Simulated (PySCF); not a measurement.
PySCF input (HF/def2-TZVPD):

```python
from pyscf import gto, scf, dft

mol = gto.M(
    atom='''
    Be   -0.00244410    0.49155060   -0.08914113
    F     1.18983741   -0.20123978   -0.52014940
    F    -1.18875115   -0.01722715    0.55976768
    ''',
    basis='def2-tzvpd',
    charge=-1,
    spin=1,
    verbose=4,
)

mf = scf.UHF(mol).density_fit(auxbasis='def2-universal-jkfit')
mf.conv_tol = 1e-9
mf.max_cycle = 100
mf.max_memory = 1500
mf.kernel()
if not mf.converged:
    mf = mf.newton()
    mf.kernel(mf.make_rdm1())
for _ in range(2):
    mo, _, stable, _ = mf.stability(return_status=True)
    if stable:
        break
    mf.kernel(mf.make_rdm1(mo, mf.mo_occ))
mf.analyze()
```

Output:

```
PySCF version 2.14.0

[INPUT] verbose = 4
[INPUT] num. atoms = 3
[INPUT] num. electrons = 23
[INPUT] charge = -1
[INPUT] spin (= nelec alpha-beta = 2S) = 1
[INPUT] symmetry False subgroup None
[INPUT] Mole.unit = angstrom
[INPUT] Symbol           X                Y                Z      unit          X                Y                Z       unit  Magmom
[INPUT]  1 Be    -0.002444100000   0.491550600000  -0.089141130000 AA   -0.004618679621   0.928896010366  -0.168452322134 Bohr   0.0
[INPUT]  2 F      1.189837410000  -0.201239780000  -0.520149400000 AA    2.248466837662  -0.380288069568  -0.982939909857 Bohr   0.0
[INPUT]  3 F     -1.188751150000  -0.017227150000   0.559767680000 AA   -2.246414103762  -0.032554595407   1.057807608583 Bohr   0.0

nuclear repulsion = 42.740098310266
number of shells = 38
number of NR pGTOs = 141
number of NR cGTOs = 102
basis = def2-tzvpd
ecp = {}

******** <class 'pyscf.df.df_jk.DFUHF'> ********
method = DFUHF
initial guess = minao
damping factor = 0
level_shift factor = 0
DIIS = <class 'pyscf.scf.diis.CDIIS'>
diis_start_cycle = 1
diis_space = 8
diis_damp = 0
SCF conv_tol = 1e-09
SCF conv_tol_grad = None
SCF max_cycles = 100
direct_scf = False
number electrons alpha = 12  beta = 11
Set gradient conv threshold to 3.16228e-05
******** <class 'pyscf.df.df.DF'> ********
auxbasis = def2-universal-jkfit
init E= -213.531607929118
  alpha nocc = 12  HOMO = -0.101711383578461  LUMO = 0.0513801245190191
  beta  nocc = 11  HOMO = -0.673364096059271  LUMO = -0.101711383578461

WARN: HOMO -0.101711383578461 >= LUMO -0.101711383578461

cycle= 1 E= -213.632237494219  delta_E= -0.101  |g|= 0.51  |ddm|= 1.11
  alpha nocc = 12  HOMO = 0.000570035757768039  LUMO = 0.183918038086735
  beta  nocc = 11  HOMO = -0.237360864971456  LUMO = 0.181393158834358
  HOMO = 0.000570035757768  LUMO = 0.181393158834  gap/eV = 4.92045
cycle= 2 E= -213.708142554572  delta_E= -0.0759  |g|= 0.382  |ddm|= 0.675
  alpha nocc = 12  HOMO = -0.0119678985742908  LUMO = 0.185587739672361
  beta  nocc = 11  HOMO = -0.36449950145125  LUMO = 0.184019783061262
  HOMO = -0.0119678985743  LUMO = 0.184019783061  gap/eV = 5.33310
cycle= 3 E= -213.749126645056  delta_E= -0.041  |g|= 0.0343  |ddm|= 0.201
  alpha nocc = 12  HOMO = -0.0233008202706984  LUMO = 0.187683183894833
  beta  nocc = 11  HOMO = -0.385240272746358  LUMO = 0.184414819951652
  HOMO = -0.0233008202707  LUMO = 0.184414819952  gap/eV = 5.65223
cycle= 4 E= -213.752849179039  delta_E= -0.00372  |g|= 0.0132  |ddm|= 0.229
  alpha nocc = 12  HOMO = -0.0222876562092296  LUMO = 0.186967476898028
  beta  nocc = 11  HOMO = -0.388350266786779  LUMO = 0.184280293259154
  HOMO = -0.0222876562092  LUMO = 0.184280293259  gap/eV = 5.62100
[...]
  beta  nocc = 11  HOMO = -0.393637284133335  LUMO = 0.184008728190222
  HOMO = -0.0215282150751  LUMO = 0.18400872819  gap/eV = 5.59295
Extra cycle  E= -213.753802947692  delta_E= -1.91e-11  |g|= 2.76e-06  |ddm|= 1.69e-05
converged SCF energy = -213.753802947692  <S^2> = 0.75068322  2S+1 = 2.0006831
uhf_internal: lowest eigs of H = [0.12306965 0.15264615 0.1643371 ]
<class 'pyscf.df.df_jk.DFUHF'> wavefunction is stable in the internal stability analysis
**** SCF Summaries ****
Total Energy =                        -213.753802947692378
Nuclear Repulsion Energy =              42.740098310265957
One-electron Energy =                 -389.355872579707921
Two-electron Energy =                  132.861971321749621
Two-electron Coulomb Energy =          156.073364676145729
DFT Exchange-Correlation Energy =      -23.211393354396108
HOMO-LUMO gap [eV] =                     5.592945104563921
**** MO energy ****
                             alpha | beta                alpha | beta
MO #1   energy= -26.0444340956707  | -26.0433054112168  occ= 1 | 1
MO #2   energy= -26.0444278142139  | -26.0432985749293  occ= 1 | 1
MO #3   energy= -4.49501726711185  | -4.48897004765593  occ= 1 | 1
MO #4   energy= -1.33019857378789  | -1.3268062205249   occ= 1 | 1
MO #5   energy= -1.32660569472644  | -1.3232060831495   occ= 1 | 1
MO #6   energy= -0.474876418024562 | -0.472421811152161 occ= 1 | 1
MO #7   energy= -0.462298714660531 | -0.457312530305724 occ= 1 | 1
MO #8   energy= -0.42705418094417  | -0.422160542580921 occ= 1 | 1
MO #9   energy= -0.421975788125869 | -0.417980622584488 occ= 1 | 1
MO #10  energy= -0.3979128823242   | -0.399815996630772 occ= 1 | 1
MO #11  energy= -0.396707252706096 | -0.393637284133335 occ= 1 | 1
MO #12  energy= -0.021528215075115 | 0.184008728190222  occ= 1 | 0
MO #13  energy= 0.17407058092071   | 0.186216866797422  occ= 0 | 0
MO #14  energy= 0.177625011967965  | 0.18995164628716   occ= 0 | 0
MO #15  energy= 0.185612841548609  | 0.198599338642597  occ= 0 | 0
MO #16  energy= 0.243777854418976  | 0.290086214487778  occ= 0 | 0
MO #17  energy= 0.299807564589702  | 0.301028089473547  occ= 0 | 0
MO #18  energy= 0.304654127484578  | 0.343118237356937  occ= 0 | 0
MO #19  energy= 0.322581234375854  | 0.350105610000948  occ= 0 | 0
MO #20  energy= 0.338956927087959  | 0.351793110739684  occ= 0 | 0
MO #21  energy= 0.34761950448486   | 0.360408144310852  occ= 0 | 0
MO #22  energy= 0.35962483733628   | 0.370381389112532  occ= 0 | 0
MO #23  energy= 0.370060982559535  | 0.37890752641006   occ= 0 | 0
MO #24  energy= 0.392602176708675  | 0.413715173997144  occ= 0 | 0
MO #25  energy= 0.409836405969238  | 0.423950620255051  occ= 0 | 0
MO #26  energy= 0.550150829064009  | 0.564834583704094  occ= 0 | 0
MO #27  energy= 0.59930630605349   | 0.612526002369851  occ= 0 | 0
MO #28  energy= 0.637340358159984  | 0.646101710509907  occ= 0 | 0
MO #29  energy= 0.641376002832038  | 0.665147222194013  occ= 0 | 0
MO #30  energy= 0.708444048757234  | 0.719599297604582  occ= 0 | 0
MO #31  energy= 0.739226658587728  | 0.746435771679887  occ= 0 | 0
MO #32  energy= 0.767453465036721  | 0.793018442255876  occ= 0 | 0
MO #33  energy= 0.807496052352196  | 0.81549828355955   occ= 0 | 0
MO #34  energy= 0.809618864606969  | 0.817610059031795  occ= 0 | 0
MO #35  energy= 0.863290554422355  | 0.869791795811182  occ= 0 | 0
MO #36  energy= 0.91867003034467   | 0.931712446888324  occ= 0 | 0
MO #37  energy= 0.928151988618823  | 0.934291705413699  occ= 0 | 0
MO #38  energy= 0.929874379215944  | 0.942174988373131  occ= 0 | 0
MO #39  energy= 0.938692252681327  | 0.946217272049559  occ= 0 | 0
MO #40  energy= 0.940446593547477  | 0.949839645514963  occ= 0 | 0
MO #41  energy= 0.979817938833381  | 0.985282283304588  occ= 0 | 0
MO #42  energy= 0.988793203530515  | 0.990300611857835  occ= 0 | 0
MO #43  energy= 1.00596221532612   | 1.01028731846943   occ= 0 | 0
MO #44  energy= 1.02809003545956   | 1.02960484843131   occ= 0 | 0
MO #45  energy= 1.21553561537851   | 1.22631110390517   occ= 0 | 0
MO #46  energy= 1.30125740213566   | 1.31125298877839   occ= 0 | 0
MO #47  energy= 1.33449604940518   | 1.3379091794461    occ= 0 | 0
MO #48  energy= 1.36451061345488   | 1.36992613436706   occ= 0 | 0
MO #49  energy= 1.37546420771652   | 1.38086506154259   occ= 0 | 0
MO #50  energy= 1.40994212200585   | 1.41928217319348   occ= 0 | 0
MO #51  energy= 1.44128482314138   | 1.44552604505114   occ= 0 | 0
MO #52  energy= 1.55039286125079   | 1.55136713017112   occ= 0 | 0
MO #53  energy= 1.77272690573818   | 1.77565066045729   occ= 0 | 0
MO #54  energy= 1.78616820957057   | 1.78843825793349   occ= 0 | 0
MO #55  energy= 2.74669219483207   | 2.74773798118867   occ= 0 | 0
MO #56  energy= 2.74975178047341   | 2.74982517867338   occ= 0 | 0
MO #57  energy= 2.76113268762167   | 2.7626167670188    occ= 0 | 0
MO #58  energy= 2.7652734635634    | 2.76576148370374   occ= 0 | 0
MO #59  energy= 2.77686926232245   | 2.77690851743354   occ= 0 | 0
MO #60  energy= 2.77807074544656   | 2.77905709647708   occ= 0 | 0
MO #61  energy= 2.78708815132261   | 2.78701143619258   occ= 0 | 0
MO #62  energy= 2.84371663076814   | 2.84642317558167   occ= 0 | 0
MO #63  energy= 3.13397575557021   | 3.13498897018335   occ= 0 | 0
MO #64  energy= 3.14094814008542   | 3.1430494951837    occ= 0 | 0
MO #65  energy= 4.03225336714682   | 4.03202090828255   occ= 0 | 0
MO #66  energy= 4.07323201850831   | 4.07467906368074   occ= 0 | 0
MO #67  energy= 4.07609708597567   | 4.07578451826828   occ= 0 | 0
MO #68  energy= 4.09619569098228   | 4.09843209176577   occ= 0 | 0
MO #69  energy= 4.15916760406427   | 4.16240134586499   occ= 0 | 0
MO #70  energy= 4.28566913539829   | 4.28846991601409   occ= 0 | 0
MO #71  energy= 4.73973661478426   | 4.74112328374655   occ= 0 | 0
MO #72  energy= 4.83784013867017   | 4.83903058791293   occ= 0 | 0
MO #73  energy= 6.29810983476098   | 6.29938524480859   occ= 0 | 0
MO #74  energy= 6.64814208966634   | 6.652131414692     occ= 0 | 0
MO #75  energy= 7.17139409734646   | 7.1727339807633    occ= 0 | 0
MO #76  energy= 7.60970041692383   | 7.60984815035116   occ= 0 | 0
MO #77  energy= 7.62573258591974   | 7.62655676222393   occ= 0 | 0
MO #78  energy= 7.62621488772081   | 7.62672728509745   occ= 0 | 0
MO #79  energy= 7.63149402747334   | 7.63185769996765   occ= 0 | 0
MO #80  energy= 7.63149952181198   | 7.63191054658106   occ= 0 | 0
MO #81  energy= 7.63617892739132   | 7.63635952486351   occ= 0 | 0
MO #82  energy= 7.63624415121102   | 7.63641977342134   occ= 0 | 0
MO #83  energy= 7.63626070893606   | 7.63644008198115   occ= 0 | 0
MO #84  energy= 7.63701765785389   | 7.63712518223843   occ= 0 | 0
MO #85  energy= 7.64229995822787   | 7.64283313659414   occ= 0 | 0
MO #86  energy= 7.65845886867229   | 7.65940342207257   occ= 0 | 0
MO #87  energy= 7.69149181786775   | 7.6918677481562    occ= 0 | 0
MO #88  energy= 7.80553767855511   | 7.8066396538245    occ= 0 | 0
MO #89  energy= 8.07704305017563   | 8.07904787112373   occ= 0 | 0
MO #90  energy= 8.72904535563888   | 8.73438127796459   occ= 0 | 0
MO #91  energy= 9.28901929385128   | 9.28933557190183   occ= 0 | 0
MO #92  energy= 9.2910434852943    | 9.2925236407084    occ= 0 | 0
MO #93  energy= 9.2974649272027    | 9.29843992040702   occ= 0 | 0
MO #94  energy= 9.30108370000402   | 9.30283769206366   occ= 0 | 0
MO #95  energy= 9.31070013327633   | 9.31150540709228   occ= 0 | 0
MO #96  energy= 9.31391763984771   | 9.31451410423557   occ= 0 | 0
MO #97  energy= 9.31447120942205   | 9.31514932415278   occ= 0 | 0
MO #98  energy= 9.36362579156422   | 9.36596922067972   occ= 0 | 0
MO #99  energy= 9.58187672521728   | 9.5829700779251    occ= 0 | 0
MO #100 energy= 9.62158196051755   | 9.62358818897376   occ= 0 | 0
MO #101 energy= 59.0458589285625   | 59.0467298339565   occ= 0 | 0
MO #102 energy= 59.1327302466494   | 59.13360117928     occ= 0 | 0

To work with the spin densities directly, `use mulliken_meta_spin()` only printing them here.
```
